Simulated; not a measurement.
Cartesian coordinates in Å:
```
Cl 2.264 -1.629 -1.762
Si 0.423 -0.961 -1.120
C 0.637 0.036 0.440
Si -0.840 1.067 0.906
Cl -2.536 -0.103 0.855
H -0.145 -0.123 -2.204
H -0.424 -2.151 -0.888
H 0.892 -0.639 1.263
H 1.483 0.720 0.300
H -0.721 1.616 2.277
H -1.033 2.168 -0.068
```

Charge 0, multiplicity 1.

(1) List the r2SCAN/def2-TZVPP orbital energies in eV. (Best estimate.)

Answers

(1) The calculation gave: Occupied: -2753.45, -2753.31, -1792.19, -1792.08, -273.32, -254.85, -254.71, -193.39, -193.25, -193.25, -193.24, -193.10, -193.10, -142.55, -142.44, -97.47, -97.37, -97.37, -97.36, -97.27, -97.26, -21.66, -21.50, -18.91, -13.86, -13.41, -11.57, -10.60, -10.10, -9.71, -9.43, -9.34, -9.19, -8.32, -8.03, -7.91, -7.69. Lowest empty: -0.63, -0.14, 0.09, 0.99, 1.06, 1.13, 1.40, 1.71.
